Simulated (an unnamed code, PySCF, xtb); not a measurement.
Positional isomers: n-butane trifluoromethyl+silyl. Gas-phase values, no solvent. One relaxed conformer stands for each flexible species; it need not be the lowest. Strings in code marks are SMILES.

Quantity: electronic energy of isomers of C5H11F3Si relative to `C[C@@H](CC[SiH3])C(F)(F)F` (C–C–C–C torsion -64°, C–C–C–Si torsion -177°), in eV.

Level 1: frozen-core MP2/cc-pVDZ // B3LYP-D3(BJ)/def2-SVP (unnamed code)
Level 2: BP86/6-31G* // B3LYP-D3(BJ)/def2-SVP (PySCF)
Level 3: frozen-core MP2/6-31G* // B3LYP-D3(BJ)/def2-SVP (PySCF)
Level 4: GFN2-xTB (xtb)

| species | level 2 | level 3 | level 4 |
|---|---|---|---|
| `CC[C@@H]([SiH3])CC(F)(F)F` (C–C–C–Si torsion -63°, Si–C–C–C torsion -64°) | 0.146 | 0.136 | 0.051 |
| `CC[C@@](C)([SiH3])C(F)(F)F` (C–C–C–Si torsion 56°) | 0.138 | 0.056 | -0.168 |
| `CC[C@@H](C[SiH3])C(F)(F)F` (C–C–C–C torsion 173°, C–C–C–Si torsion -63°) | 0.061 | 0.054 | -0.003 |
| `C[C@@H]([SiH3])[C@H](C)C(F)(F)F` (Si–C–C–C torsion 66°) | 0.129 | 0.080 | 0.018 |
| `C[C@H]([C@@H](C)[SiH3])C(F)(F)F` (C–C–C–Si torsion 71°) | 0.122 | 0.073 | 0.011 |

Q: What does level 1 give for each?

A: 
- `CC[C@@H]([SiH3])CC(F)(F)F` (C–C–C–Si torsion -63°, Si–C–C–C torsion -64°): 0.132
- `CC[C@@](C)([SiH3])C(F)(F)F` (C–C–C–Si torsion 56°): 0.073
- `CC[C@@H](C[SiH3])C(F)(F)F` (C–C–C–C torsion 173°, C–C–C–Si torsion -63°): 0.054
- `C[C@@H]([SiH3])[C@H](C)C(F)(F)F` (Si–C–C–C torsion 66°): 0.079
- `C[C@H]([C@@H](C)[SiH3])C(F)(F)F` (C–C–C–Si torsion 71°): 0.077
